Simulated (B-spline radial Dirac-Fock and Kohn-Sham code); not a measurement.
## Magnetic form factor of the 6d shell of Th⁺

System: the Th⁺ ion in the configuration 1s2 2s2 2p6 3s2 3p6 3d10 4s2 4p6 4d10 4f14 5s2 5p6 5d10 6s2 6p6 6d1 7s2.

The run's input, task.json:

```json
{"items": [{
  "Z": 90,
  "q": 1,
  "cfg": [[1, 0, 2], [2, 0, 2], [2, 1, 6], [3, 0, 2], [3, 1, 6], [3, 2, 10], [4, 0, 2], [4, 1, 6], [4, 2, 10], [4, 3, 14], [5, 0, 2], [5, 1, 6], [5, 2, 10], [6, 0, 2], [6, 1, 6], [6, 2, 1], [7, 0, 2]],
  "A": 232,
  "rrms": 5.7848,
  "do": ["scatter"],
  "s": [0.0, 0.05, 0.1, 0.15, 0.2, 0.25, 0.3, 0.35, 0.4, 0.45, 0.5, 0.6, 0.7, 0.8, 0.9, 1.0, 1.1, 1.2, 1.4, 1.6, 1.8, 2.0, 2.5, 3.0, 3.5, 4.0, 5.0, 6.0],
  "pz": [0, 0.1, 0.2, 0.3, 0.4, 0.5, 0.6, 0.8, 1.0, 1.2, 1.4, 1.6, 1.8, 2.0, 2.5, 3.0, 4.0, 5.0, 7.0, 10.0, 15.0, 20.0, 30.0, 40.0, 60.0, 100.0],
  "hv_scatter": [2000, 5000, 8047.8, 10000, 17479.3, 30000, 100000, 1000000]
}]}
```

Command: `python xray_run.py task.json out`

Method: relativistic Hartree-Fock (Dirac-Fock) wave functions, averaged over the configuration. Computed with a radial atomic solver. ⟨j_K⟩ is the integral of the 6d radial density with the spherical Bessel function j_K(4πsr), s = sin θ/λ.

| s (Å⁻¹) | ⟨j0⟩ | ⟨j2⟩ | ⟨j4⟩ |
| --- | --- | --- | --- |
| 0 | 1.0000 | 0.0000 | 0.0000 |
| 0.05 | 0.8427 | 0.0607 | 0.0016 |
| 0.1 | 0.4990 | 0.1731 | 0.0186 |
| 0.15 | 0.1896 | 0.2307 | 0.0572 |
| 0.2 | 0.0165 | 0.2089 | 0.0976 |
| 0.25 | -0.0403 | 0.1453 | 0.1189 |
| 0.3 | -0.0364 | 0.0799 | 0.1165 |
| 0.35 | -0.0138 | 0.0319 | 0.0978 |
| 0.4 | 0.0068 | 0.0045 | 0.0726 |
| 0.45 | 0.0190 | -0.0069 | 0.0479 |
| 0.5 | 0.0229 | -0.0082 | 0.0278 |
| 0.6 | 0.0164 | 0.0007 | 0.0041 |
| 0.7 | 0.0058 | 0.0089 | -0.0025 |
| 0.8 | -0.0010 | 0.0115 | -0.0008 |
| 0.9 | -0.0031 | 0.0098 | 0.0029 |
| 1 | -0.0023 | 0.0064 | 0.0057 |
| 1.1 | -0.0004 | 0.0031 | 0.0068 |
| 1.2 | 0.0014 | 0.0008 | 0.0065 |
| 1.4 | 0.0033 | -0.0009 | 0.0040 |
| 1.6 | 0.0029 | -0.0002 | 0.0014 |

Radial moments of the shell: ⟨r²⟩ = 9.262, ⟨r⁴⟩ = 139.5, ⟨r⁶⟩ = 3233 in powers of bohr.
